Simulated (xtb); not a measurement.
H6BP, charge -1, doublet, from a rough starting geometry (a state made from the parent by changing its charge; the spin is typed, not shown lowest); GFN2-xTB run with xtb.

The xtb input:
```
$ xtb mol.xyz --gfn 2 --chrg -1 --uhf 1 --opt vtight --json

# file mol.xyz
8

B      0.35981935     0.89734082     0.54975649
H      1.50339532     0.59882885     0.89184664
H      0.29945768     1.78370014    -0.19733772
H     -0.33648206     0.90376336     1.53422039
P     -0.22408879    -0.63058565    -0.46011217
H      0.32142193    -0.95617460    -1.62468850
H     -1.57003550    -0.62240207    -0.91196291
H     -0.31530099    -1.90206103     0.09697334
```

Q: Predict the main parts of the log of this xtb run.

A: 
```
   ID    Z sym.   atoms
    1    5 B      1
    2    1 H      2-4, 6-8
    3   15 P      5

           -------------------------------------------------
          |                Calculation Setup                |
           -------------------------------------------------

           -------------------------------------------------
          |                 G F N 2 - x T B                 |
           -------------------------------------------------

          ...................................................
          :                      SETUP                      :
          :.................................................:
          :  # basis functions                  20          :
          :  # atomic orbitals                  19          :
          :  # shells                           11          :
          :  # electrons                        15          :
          :  max. iterations                   250          :
          :  Hamiltonian                  GFN2-xTB          :
          :  restarted?                      false          :
          :  GBSA solvation                  false          :
          :  PC potential                    false          :
          :  electronic temp.          300.0000000     K    :
          :  accuracy                    1.0000000          :
          :  -> integral cutoff          0.2500000E+02      :
          :  -> integral neglect         0.1000000E-07      :
          :  -> SCF convergence          0.1000000E-05 Eh   :
          :  -> wf. convergence          0.1000000E-03 e    :
          :  Broyden damping             0.4000000          :
          :  net charge                         -1          :
          :  unpaired electrons                  1          :
          ...................................................

 iter      E             dE          RMSdq      gap      omega  full diag
   1     -6.4345904 -0.643459E+01  0.112E+01    0.60       0.0  T
   2     -6.8771300 -0.442540E+00  0.989E+00    0.37       1.0  T
   3     -6.9495437 -0.724137E-01  0.483E+00    0.29       1.0  T
   4     -6.9365256  0.130181E-01  0.236E+00    0.18       1.0  T
   5     -6.9569850 -0.204594E-01  0.665E-01    0.20       1.0  T
   6     -6.9573074 -0.322390E-03  0.764E-01    0.22       1.0  T
   7     -6.9582800 -0.972656E-03  0.281E-01    0.21       1.0  T
   8     -6.9588161 -0.536080E-03  0.429E-02    0.22       1.0  T
   9     -6.9588156  0.568468E-06  0.126E-02    0.22       2.8  T
  10     -6.9588164 -0.825182E-06  0.775E-03    0.22       4.6  T
  11     -6.9588167 -0.273044E-06  0.302E-03    0.22      11.7  T
  12     -6.9588167 -0.367347E-07  0.130E-03    0.22      27.2  T
  13     -6.9588167 -0.990789E-08  0.687E-05    0.22     514.4  T
  14     -6.9588167  0.192184E-10  0.562E-05    0.22     628.7  T

   *** convergence criteria satisfied after 14 iterations ***

         :::::::::::::::::::::::::::::::::::::::::::::::::::::
         ::                     SUMMARY                     ::
         :::::::::::::::::::::::::::::::::::::::::::::::::::::
         :: total energy              -6.890960871813 Eh    ::
         :: gradient norm              0.099911027979 Eh/a0 ::
         :: HOMO-LUMO gap              0.217461120703 eV    ::
         ::.................................................::
         :: SCC energy                -6.958816081646 Eh    ::
         :: -> isotropic ES            0.130312161426 Eh    ::
         :: -> anisotropic ES          0.005481380489 Eh    ::
         :: -> anisotropic XC          0.003197703925 Eh    ::
         :: -> dispersion             -0.004667053681 Eh    ::
         :: repulsion energy           0.067855209834 Eh    ::
         :: add. restraining           0.000000000000 Eh    ::
         :: total charge              -1.000000000000 e     ::
         :::::::::::::::::::::::::::::::::::::::::::::::::::::

      -----------------------------------------------------------
     |                   =====================                   |
     |                        A N C O P T                        |
     |                   =====================                   |
     |               Approximate Normal Coordinate               |
     |                Rational Function Optimizer                |
      -----------------------------------------------------------
      -----------------------------------------------------------
     |                   =====================                   |
     |                        A N C O P T                        |
     |                   =====================                   |
     |               Approximate Normal Coordinate               |
     |                Rational Function Optimizer                |
      -----------------------------------------------------------

          ...................................................
          :                      SETUP                      :
          :.................................................:
          :   optimization level         verytight          :
          :   max. optcycles                   200          :
          :   ANC micro-cycles                  20          :
          :   degrees of freedom                18          :
          :.................................................:
          :   RF solver                   davidson          :
          :   write xtbopt.log                true          :
          :   linear?                        false          :
          :   energy convergence         0.1000000E-06 Eh   :
          :   grad. convergence          0.2000000E-03 Eh/α :
          :   maxmium RF displ.          1.0000000          :
          :   Hlow (freq-cutoff)         0.1000000E-01      :
          :   Hmax (freq-cutoff)         5.0000000          :
          :   S6 in model hess.         20.0000000          :
          ...................................................

generating ANC from exact Hessian ...
[...]
 * total energy  :    -6.9499018 Eh     change       -0.5903971E-04 Eh
 * total energy  :    -6.9499246 Eh     change       -0.2275469E-04 Eh
 * total energy  :    -6.9499347 Eh     change       -0.1007723E-04 Eh
 * total energy  :    -6.9499446 Eh     change       -0.9946007E-05 Eh
 * total energy  :    -6.9499462 Eh     change       -0.1604918E-05 Eh
 * total energy  :    -6.9499465 Eh     change       -0.2777184E-06 Eh
 * total energy  :    -6.9499468 Eh     change       -0.2919964E-06 Eh
 * total energy  :    -6.9499470 Eh     change       -0.2050257E-06 Eh
 * total energy  :    -6.9499472 Eh     change       -0.1800195E-06 Eh
 * total energy  :    -6.9499473 Eh     change       -0.1544189E-06 Eh
 * total energy  :    -6.9499475 Eh     change       -0.1910446E-06 Eh
 * total energy  :    -6.9499477 Eh     change       -0.1556859E-06 Eh
 * total energy  :    -6.9499477 Eh     change       -0.1308568E-07 Eh
   *** GEOMETRY OPTIMIZATION CONVERGED AFTER 23 ITERATIONS ***
[...]
          :  Broyden damping             0.4000000          :
          :  net charge                         -1          :
          :  unpaired electrons                  1          :
          ...................................................

 iter      E             dE          RMSdq      gap      omega  full diag
   1     -6.9963262 -0.699633E+01  0.300E-05    4.25       0.0  T
   2     -6.9963262 -0.483169E-12  0.121E-05    4.25    2929.8  T
   3     -6.9963262 -0.612843E-13  0.109E-05    4.25    3231.9  T

   *** convergence criteria satisfied after 3 iterations ***

         :::::::::::::::::::::::::::::::::::::::::::::::::::::
         ::                     SUMMARY                     ::
         :::::::::::::::::::::::::::::::::::::::::::::::::::::
         :: total energy              -6.949947696754 Eh    ::
         :: gradient norm              0.000184400597 Eh/a0 ::
         :: HOMO-LUMO gap              4.252497523964 eV    ::
         ::.................................................::
         :: SCC energy                -6.996325517482 Eh    ::
         :: -> isotropic ES            0.136000881382 Eh    ::
         :: -> anisotropic ES          0.005380498237 Eh    ::
         :: -> anisotropic XC          0.003118148101 Eh    ::
         :: -> dispersion             -0.005087857698 Eh    ::
         :: repulsion energy           0.046377820727 Eh    ::
         :: add. restraining           0.000000000000 Eh    ::
         :: total charge              -1.000000000000 e     ::
         :::::::::::::::::::::::::::::::::::::::::::::::::::::

           -------------------------------------------------
          |                Property Printout                |
           -------------------------------------------------

    * Orbital Energies and Occupations

         #    Occupation            Energy/Eh            Energy/eV
      -------------------------------------------------------------
         1        2.0000           -0.4418844             -12.0243
         2        2.0000           -0.2934168              -7.9843
         3        2.0000           -0.2751660              -7.4876
         4        2.0000           -0.2559182              -6.9639
         5        2.0000           -0.2077047              -5.6519
         6        2.0000           -0.2068582              -5.6289
         7        2.0000           -0.1887812              -5.1370
         8        1.0000           -0.1145904              -3.1182 (HOMO)
         9                          0.0416860               1.1343 (LUMO)
        10                          0.1095650               2.9814
        11                          0.1410791               3.8390
        12                          0.1678549               4.5676
        13                          0.3473571               9.4521
        14                          0.4140729              11.2675
        15                          0.4733801              12.8813
        16                          0.4881796              13.2840
        17                          0.5749739              15.6458
        18                          0.9795509              26.6549
        19                          1.4213681              38.6774
      -------------------------------------------------------------
                  HL-Gap            0.1562764 Eh            4.2525 eV
             Fermi-level           -0.0940690 Eh           -2.5597 eV

     #   Z          covCN         q      C6AA      α(0)
     1   5 B        3.717     0.277    18.150     6.888
     2   1 H        0.923    -0.231    13.519     5.750
     3   1 H        0.923    -0.227    13.097     5.660
     4   1 H        0.923    -0.227    13.075     5.655
     5  15 P        3.844    -0.566   188.208    24.644
     6   1 H        0.959    -0.011     3.242     2.814
     7   1 H        0.977    -0.004     3.119     2.760
     8   1 H        0.959    -0.010     3.234     2.811

 Mol. C6AA /au·bohr⁶  :       1169.487280
 Mol. C8AA /au·bohr⁸  :      34330.442567
 Mol. α(0) /au        :         56.981257

Wiberg/Mayer (AO) data.
largest (>0.10) Wiberg bond orders for each atom

 ---------------------------------------------------------------------------
     #   Z sym  total        # sym  WBO       # sym  WBO       # sym  WBO
 ---------------------------------------------------------------------------
     1   5 B    3.535 --     2 H    0.897     3 H    0.889     4 H    0.889
                             5 P    0.784
     2   1 H    0.946 --     1 B    0.897
     3   1 H    0.948 --     1 B    0.889
     4   1 H    0.949 --     1 B    0.889
     5  15 P    3.646 --     7 H    0.954     8 H    0.882     6 H    0.881
                             1 B    0.784
     6   1 H    0.971 --     5 P    0.881
     7   1 H    1.000 --     5 P    0.954
     8   1 H    0.971 --     5 P    0.882
 ---------------------------------------------------------------------------

Topologies differ in total number of bonds
Writing topology from bond orders to xtbtopo.mol

molecular dipole:
                 x           y           z       tot (Debye)
 q only:       -0.332       0.024      -0.064
   full:       -0.455       0.163      -0.034       1.231
molecular quadrupole (traceless):
                xx          xy          yy          xz          yz          zz
 q only:        1.488      -1.175      -1.788      -0.717      -2.334       0.300
  q+dip:        2.389      -1.248      -3.132      -0.871      -3.744       0.742
   full:        2.566      -1.305      -2.693      -0.392      -2.880       0.127

optimized geometry written to: xtbopt.xyz

           -------------------------------------------------
          | TOTAL ENERGY               -6.949947696754 Eh   |
          | GRADIENT NORM               0.000184400597 Eh/α |
          | HOMO-LUMO GAP               4.252497523964 eV   |
           -------------------------------------------------

normal termination of xtb
```
